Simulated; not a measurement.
Hs3+, configuration [Rn] 5f14 6d4 7p1 (not the ground configuration). Calculated with a radial shooting solver on a logarithmic mesh with Libxc functionals: scalar-relativistic Kohn-Sham, LDA (Slater exchange, Perdew-Wang correlation), spin-polarised, spherical densities, finite nucleus; open shells are filled with parallel spins first (spin-orbit coupling, left out, can overturn this in heavy ions); Fermi nuclear charge, rms radius 5.97 fm (estimated from 0.836 A^(1/3) + 0.57 fm).

Normalised radial functions P(r) = r R(r), r in bohr:

```
   r/bohr * 6s down, o 5f down, + 7p down (the largest magnitude, 1.18, reaches the edge; | marks zero, & curves that meet)
0.0007442                             &  *
 0.001025                             &  *
   0.0014                             &  *
 0.001928                             &   *
 0.002634                             &   *
 0.003628                             &   *
 0.004956                             &   *
 0.006825                             o+ *
 0.009324                             o&
  0.01284                            *o+
  0.01754                         *   o +
  0.02416                       *     o +
    0.033                        *    |&
  0.04545                            *+o
  0.06209                            +|  o *
   0.0855                          +  |      o*
   0.1168                            +| *         o
   0.1609                    *        | +             o
   0.2198                    *        |  +          o
   0.3026                             +  o  *
   0.4135               o        +    |               *
   0.5694  o                       +  *
   0.7779  o   *                      |    +
    1.071   *       o                 |       +
    1.463               *    o        |+
    2.015                   +     *o  |
    2.753              +             &|
    3.792                 +           &
     5.18                        +    &
    7.133                            +&
    9.745                             &
```

6s down: eigenvalue -138.10 eV, 5 radial nodes at r = 0.0111, 0.0480, 0.125, 0.271, 0.567 bohr, <r> = 1.02 bohr, 90 % of the charge inside 1.44 bohr. 5f down: eigenvalue -76.586 eV, 1 radial node at r = 0.321 bohr, <r> = 0.796 bohr, 90 % of the charge inside 1.21 bohr. 7p down (empty): eigenvalue -21.759 eV, 5 radial nodes at r = 0.0477, 0.135, 0.302, 0.641, 1.51 bohr, <r> = 3.12 bohr, 90 % of the charge inside 4.42 bohr.

Timing: the run behind this took 0.51 s of wall time on one thread (processor not recorded).
